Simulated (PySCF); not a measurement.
Al(F)2(Me)(SH2) (CH5AlF2S), SMILES S.[Al]([F])([F])[CH3] (of its parts, which are bonded in the computed structure), neutral, multiplicity 1. Atoms are numbered in the order given.

```xyz
10

Al     0.1710    -0.6713     0.0000
F      1.0789    -0.5187    -1.4053
F      1.0789    -0.5187     1.4053
C     -1.4990    -1.6546     0.0000
H     -2.1045    -1.4214     0.8917
H     -2.1045    -1.4214    -0.8917
H     -1.3229    -2.7439     0.0000
S     -0.4961     1.8413     0.0000
H      0.4096     2.0587    -0.9839
H      0.4096     2.0587     0.9839
```

The structure is a stationary point at B3LYP-D3(BJ)/def2-SVP. The structure was generated by enumeration; whether it is a known compound was not checked.

Two levels are set side by side: PBE/pcSseg-1 (PySCF) and PBE0/pcSseg-1 (PySCF). GIAO shifts against CFCl3 (¹⁹F), H2S (³³S), TMS (¹H), TMS (¹³C) at the same level; non-relativistic, no solvent, atoms listed together averaged. Differences are taken from unrounded values.

```json
[
 {"quantity": "δ(¹⁹F) of F2, F3 (ppm)", "PBE0": "-166.7"},
 {"quantity": "δ(¹³C) of C4 (ppm)", "PBE0": "-12.8"},
 {"quantity": "δ(³³S) of S8 (ppm)", "PBE0": "47.9"},
 {"quantity": "δ(¹H) of H9, H10 (ppm)", "PBE0": "3.07"}
]
```

### Question
What does PBE give, and how far is it from PBE0? (The exact figures need the calculation; the answer reports its results.)

### Answer

| quantity | PBE | PBE minus PBE0 |
|---|---|---|
| δ(¹⁹F) of F2, F3 (ppm) | -177.4 | -10.7 |
| δ(¹³C) of C4 (ppm) | -13.4 | -0.6 |
| δ(³³S) of S8 (ppm) | 59.6 | 11.7 |
| δ(¹H) of H9, H10 (ppm) | 2.83 | -0.23 |

Rough cost on one machine, each run with all the roots and properties that it gave: PBE0 against PBE within a factor of 2.
